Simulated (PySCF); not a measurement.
Gas-phase reaction: 5 ZnH2 + C5H6 (cyclopentadiene) → 5 ZnCH3 + H

Method: PySCF energies plus ideal-gas RRHO corrections (1 bar). † marks an energy on the PBE0/def2-TZVP geometry and frequencies; other levels use their own. MP2 freezes the core. 6-31G* has spherical d functions here. Open shells (unrestricted): ZnCH3 (multiplicity 2), H (multiplicity 2); the rest are closed-shell singlets. B3LYP is the form with VWN-RPA correlation. Zn: all electrons, no relativistic terms. ZnH2, ZnCH3: computed as isolated molecules; such fragments, hydroxides, amides, oligomers or adducts are transient or little studied in the gas. MP2 isn't extrapolated to the basis-set limit; its ΔH°(298 K) is 380.2 kJ in def2-SVP and 376.8 kJ in def2-TZVPP. The harmonic model lacks anharmonicity and excited electronic states, which grow with temperature; levels with a mode under 35 cm⁻¹ are left out.

| level | ΔE electronic, kJ | ΔH°(298 K), kJ | ΔS°(298 K), J/K | ΔG°(1800 K), kJ |
|---|---|---|---|---|
| B3LYP/6-31G* | 186 | 253 | 93 | 128 |
| B3LYP/def2-TZVP† | 294 | 349 | 109 | 175 |
| BLYP/def2-TZVP† | 289 | 345 | 109 | 171 |
| HF/6-31G* | 11 | 85 | 95 | -46 |
| MP2/def2-TZVPP† | 321 | 377 | 109 | 203 |
| PBE/def2-SVP | 304 | 360 | 110 | 187 |
| PBE0/def2-QZVP† | 282 | 338 | 109 | 164 |
| r2SCAN/def2-TZVP† | 299 | 354 | 109 | 180 |
| ωB97X-V/def2-TZVP† | 378 | 434 | 109 | 260 |
ΔH° is lowest at HF/6-31G* and highest at ωB97X-V/def2-TZVP†. No reference value is set beside these.
